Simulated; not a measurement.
Species: the francium ion Fr83+. Configuration: [He] 2s2 (the NIST ground configuration). Method: non-relativistic Kohn-Sham, PBE, spin-polarised, spherical densities, point nucleus; relativity is left out, which matters for an element this heavy; computed with a radial shooting solver on a logarithmic mesh with Libxc functionals.

Normalised radial functions P(r) = r R(r), r in bohr:

r	1s	2s
0.0007715	1.1659	0.4057
0.0009349	1.3928	0.4845
0.001124	1.6468	0.5727
0.001362	1.9545	0.6794
0.00165	2.3096	0.8021
0.001999	2.7148	0.9416
0.002422	3.1705	1.0975
0.002935	3.6741	1.2682
0.003528	4.1944	1.4418
0.004274	4.7628	1.6266
0.005179	5.3345	1.8037
0.006275	5.8765	1.9564
0.007604	6.3445	2.0611
0.009213	6.6851	2.0874
0.01116	6.8394	1.9987
0.01342	6.7610	1.7689
0.01626	6.4049	1.3426
0.0197	5.7609	0.7029
0.02387	4.8664	-0.1454
0.02892	3.8098	-1.1533
0.03505	2.7204	-2.2150
0.04212	1.7750	-3.1351
0.05104	0.9970	-3.8116
0.06185	0.4763	-4.0362
0.07494	0.1870	-3.7408
0.0908	0.0579	-3.0086
0.11	0.0134	-2.0636
0.1322	0.0024	-1.2096
0.1602	0.0003	-0.5601
0.1942	0.0000	-0.2003
0.2352	0.0000	-0.0525

1s: eigenvalue -100002 eV, 0 radial nodes, <r> = 0.0173 bohr, 90 % of the charge inside 0.0308 bohr. 2s: eigenvalue -24333 eV, 1 radial node at r = 0.0232 bohr, <r> = 0.0702 bohr, 90 % of the charge inside 0.107 bohr.

Timing: the calculation behind this took 0.04 s on one thread (processor not recorded).
